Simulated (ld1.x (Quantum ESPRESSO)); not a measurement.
## Pu (Z = 94): what ld1.x (Quantum ESPRESSO) 7.5 does with a changed input

Command:

```bash
ld1.x < Pu.in > Pu.out
```

Input:

```
&input
   title='Pu', zed=94., rel=1, dft='PZ', iswitch=3, lsd=1,
   config='[Rn] 5f6 6d0 7s2 7p0',
   nld=4, rlderiv=2.60, eminld=-10.0, emaxld=5.0, deld=0.04
 /
 &inputp
   pseudotype=2, tm=.true., lloc=-1, rcloc=2.25,
   nlcc=.false.,
   file_pseudopw='Pu.UPF', file_wfcaegen='ae.wfc', file_wfcncgen='nc.wfc', file_beta='beta', file_chi='chi'
 /
4
6S  1  0   2.00   0.00  1.65  1.65  0.0
6P  2  1   6.00   0.00  2.40  2.40  0.0
5D  3  2  10.00   0.00  1.40  1.40  0.0
5F  4  3   6.00   0.00  1.35  1.35  0.0
 &test
   configts(1)='5d10 5f6 6s2 6p6 6d0 7s2 7p0'
 /
```

This is an input that runs to its end, with one change: spin polarisation asked for in a generation.

Problem. How does the run end?

Solution. The program runs through. The occupied levels of the test differ from the all-electron ones by at most 0.01251 Ry (unchanged input: 0.01251 Ry).

```
     eps = 7.2E-15  iter = 16

     Etot =  -59112.913986 Ry,  -29556.456993 Ha, -804272.167294 eV
     Etotps =  -527.142794 Ry,    -263.571397 Ha,   -7172.143081 eV

     Ekin =     244.309918 Ry,     122.154959 Ha,    3324.005777 eV
     Encl =    -996.248952 Ry,    -498.124476 Ha,  -13554.657520 eV
     Ehrt =     442.651728 Ry,     221.325864 Ha,    6022.583571 eV
     Ecxc =     -38.505185 Ry,     -19.252593 Ha,    -523.889731 eV
     Epseu=    -179.350303 Ry,     -89.675151 Ha,   -2440.185178 eV

     ---------------------- End of pseudopotential test ----------------------
```

Timing: of two timed runs behind this, the shorter needed 1.1 s of wall time and the longer 7 s, on one thread (processor not recorded).
